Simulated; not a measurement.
Reaction (silylene formation by 1,1-elimination): `CS[SiH2][SiH2]S` → `CS[SiH3]` + `[SiH]S`

Isolated molecules relaxed with PBE0-D4/def2-TZVP; ΔE leaves out vibrations. CCSD(T)/CBS is the MP2 limit (def2-TZVPP, def2-QZVPP) plus CCSD(T) − MP2 in def2-TZVPP, frozen cores. This one scheme is used for every species. Functionals use def2-TZVPP. One conformer a species, not always the lowest.

Task: Is it downhill or uphill in electronic energy at CCSD(T)/CBS, and by how much? (An estimate is asked.)

Result: the program gave: Uphill: ΔE = +170.7 kJ/mol.

Task: What do these levels give: ωB97X-V, r2SCAN, PBE0, MP2/def2-TZVPP, CCSD/def2-TZVPP, HF/def2-QZVPP? (Estimate.)

Result: The calculation gave: ωB97X-V 180.2, r2SCAN 179.5, PBE0 172.3, MP2/def2-TZVPP 177.6, CCSD/def2-TZVPP 157.8, HF/def2-QZVPP 134.7 kJ/mol.

Largest T1 diagnostic among the species: 0.016.

The D4 term adds +25.8 kJ/mol with B3LYP and +14.6 kJ/mol with PBE0; it sums over pairs of atoms, weighted by their polarisabilities, and B3LYP, whose exchange is more repulsive, gets the larger term. From PBE to PBE0 (25 % exact exchange), in def2-TZVPP and without D4, ΔE moves by +10.7 kJ/mol. In def2-TZVPP, CCSD(T) changes the Hartree–Fock value by +27.5 kJ/mol (the triples alone add +5.0 kJ/mol) and MP2 changes it by +42.3 kJ/mol.

B3LYP here is the variant with VWN-RPA as its local correlation; programs differ in this.

Wall times of runs on species here (4 to 13 atoms): PBE0-D4/def2-TZVPP single point (3 runs), 1.2 to 10 s each on 2 to 4 threads; MP2/def2-QZVPP single point (2 runs), 6.5 to 88 s each on 4 threads. They ran on Arm Neoverse V2 or Intel Xeon at 2.5 GHz (where recorded). Some hosts were shared, so the times are rough. The program was a development build.
